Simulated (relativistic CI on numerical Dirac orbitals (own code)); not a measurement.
## Electric-dipole lines of Lr VI

Calculated at this level of theory: Dirac-Coulomb-Breit CI, separate exchange-only KLI orbitals for each configuration, model QED (radiative potential, 1s self-energy scaled to tabulated hydrogen-like ionisation energies), valence Slater integrals scaled by 0.85, P86 correlation energy added to each configuration (own radial code, finite nucleus).

Configurations in the expansion (outside the closed core [Xe] 4f14): 5d¹⁰5f¹²6s²6p⁶, 5d¹⁰5f¹⁴6s²6p⁴, 5d¹⁰5f¹³6s²6p⁵, 5d¹⁰5f¹²6s²6p⁵6d, 5d¹⁰5f¹¹6s²6p⁶6d, 5d¹⁰5f¹¹6s²6p⁶7s, 5d¹⁰5f¹²6s²6p⁵6f, 5d¹⁰5f¹¹6s²6p⁶7p, 5d¹⁰5f¹³6s²6p⁴6d, 5d¹⁰5f¹¹6s²6p⁶8s, 5d¹⁰5f¹²6s6p⁶6d, 5d¹⁰5f¹⁴6p⁶, 5d¹⁰5f¹⁴6s6p⁵, 5d¹⁰5f¹³6s6p⁶, 5d¹⁰5f¹²6s²6p⁴7s², 5d⁹5f¹³6s²6p⁶. Levels of other configurations are missing.

| λ vac (nm) | Lower | Upper | A (s⁻¹) | E lower (cm⁻¹) | E upper (cm⁻¹) |
| --- | --- | --- | --- | --- | --- |
| 45.038 | 5d¹⁰5f¹²6s²6p⁶ ³H6 [1] | 5d¹⁰5f¹¹6s²6p⁶6d ¹K°7 [168] | 1.57e+08 | 0.0 | 222032.5 |
| 45.605 | 5d¹⁰5f¹²6s²6p⁶ ³H6 [1] | 5d¹⁰5f¹¹6s²6p⁶6d ³I°6 [152] | 4.96e+08 | 0.0 | 219276.5 |
| 45.636 | 5d¹⁰5f¹²6s²6p⁶ ³F4 [2] | 5d¹⁰5f¹¹6s²6p⁶6d ³G°3 [171] | 3.93e+08 | 3491.0 | 222615.8 |
| 45.695 | 5d¹⁰5f¹²6s²6p⁶ ³H6 [1] | 5d¹⁰5f¹¹6s²6p⁶6d ³H°5 [151] | 2.41e+08 | 0.0 | 218840.7 |
| 45.868 | 5d¹⁰5f¹²6s²6p⁶ ³F4 [2] | 5d¹⁰5f¹¹6s²6p⁶6d ³G°5 [164] | 2.14e+08 | 3491.0 | 221508.9 |
| 46.437 | 5d¹⁰5f¹²6s²6p⁶ ³H6 [1] | 5d¹⁰5f¹¹6s²6p⁶6d ³H°6 [129] | 1.31e+09 | 0.0 | 215346.1 |
| 47.198 | 5d¹⁰5f¹²6s²6p⁶ ³H6 [1] | 5d¹⁰5f¹¹6s²6p⁶6d ⁵G°6 [110] | 5.76e+08 | 0.0 | 211872.6 |
| 47.247 | 5d¹⁰5f¹²6s²6p⁶ ³F4 [2] | 5d¹⁰5f¹¹6s²6p⁶6d ³H°5 [128] | 2.12e+08 | 3491.0 | 215145.4 |
| 47.458 | 5d¹⁰5f¹²6s²6p⁶ ³F4 [2] | 5d¹⁰5f¹¹6s²6p⁶6d ⁵P°3 [119] | 3.43e+08 | 3491.0 | 214205.7 |
| 47.513 | 5d¹⁰5f¹²6s²6p⁶ ³F4 [2] | 5d¹⁰5f¹¹6s²6p⁶6d ³H°5 [115] | 1.66e+08 | 3491.0 | 213960.7 |
| 47.795 | 5d¹⁰5f¹²6s²6p⁶ ³H6 [1] | 5d¹⁰5f¹¹6s²6p⁶6d ³I°7 [102] | 1.07e+08 | 0.0 | 209226.1 |
| 47.847 | 5d¹⁰5f¹²6s²6p⁶ ³H6 [1] | 5d¹⁰5f¹¹6s²6p⁶6d ³H°6 [101] | 1.12e+09 | 0.0 | 209000.7 |
| 48.468 | 5d¹⁰5f¹²6s²6p⁶ ³H5 [4] | 5d¹⁰5f¹¹6s²6p⁶6d ¹H°5 [188] | 2.21e+08 | 19868.2 | 226191.9 |
| 49.275 | 5d¹⁰5f¹²6s²6p⁶ ³H6 [1] | 5d¹⁰5f¹¹6s²6p⁶6d ³H°6 [77] | 1.07e+08 | 0.0 | 202943.0 |
| 50.020 | 5d¹⁰5f¹²6s²6p⁶ ¹D2 [3] | 5d¹⁰5f¹¹6s²6p⁶6d ³D°3 [130] | 3.92e+08 | 15525.2 | 215445.8 |
| 50.671 | 5d¹⁰5f¹²6s²6p⁶ ³H6 [1] | 5d¹⁰5f¹¹6s²6p⁶6d ⁵G°6 [60] | 2.72e+08 | 0.0 | 197351.7 |
| 51.025 | 5d¹⁰5f¹²6s²6p⁶ ³F4 [2] | 5d¹⁰5f¹¹6s²6p⁶6d ³G°5 [67] | 1.46e+08 | 3491.0 | 199472.7 |
| 51.343 | 5d¹⁰5f¹²6s²6p⁶ ³H6 [1] | 5d¹⁰5f¹¹6s²6p⁶6d ³H°6 [54] | 2.70e+08 | 0.0 | 194767.6 |
| 52.310 | 5d¹⁰5f¹²6s²6p⁶ ³F4 [2] | 5d¹⁰5f¹¹6s²6p⁶6d ⁵F°5 [53] | 2.38e+08 | 3491.0 | 194658.9 |
| 53.534 | 5d¹⁰5f¹²6s²6p⁶ ³H6 [1] | 5d¹⁰5f¹¹6s²6p⁶6d ³I°7 [40] | 1.39e+08 | 0.0 | 186796.6 |

Terms are leading LS components. Brackets give the number of a level in order of energy, since labels repeat. The list gives strong lines, with weight on those to low levels, without lines whose two gauges differ by over a factor of 2.5, among the lowest 200 of 2946 levels, so that lines to higher ones, which can be the strongest, are missing. Levels whose partners in the same complex of configurations lie outside the list can be far off, and so can their lines. Rates are taken at the computed energies, electric ones in the length gauge.

At this charge configurations can still be misplaced by up to about 7 % of their energy. Levels and lines within the n = 5 or 6 shells can be off by up to 10 % or somewhat more, and those that change n by about 2 %, since core polarisation is missing. Levels that differ in their count of f electrons can be misplaced by several ten thousand cm⁻¹, since the correlation energy of f electrons is missing or only estimated; rates across such gaps can be off by orders of magnitude.

Problem. From the table, what is the radiative lifetime of 5d¹⁰5f¹¹6s²6p⁶6d ¹K°7?

Solution. The listed rates from this level add up to about 1.57e+08 s⁻¹, 98 % of its decay; with all channels τ = 6.22e-09 s.

LS names give the leading component of a level, which can be under half, so a name can repeat, a term be missing and a line seem to break the LS rules.

The calculation behind this took 3.8 s (wall time) on one thread (processor not recorded).
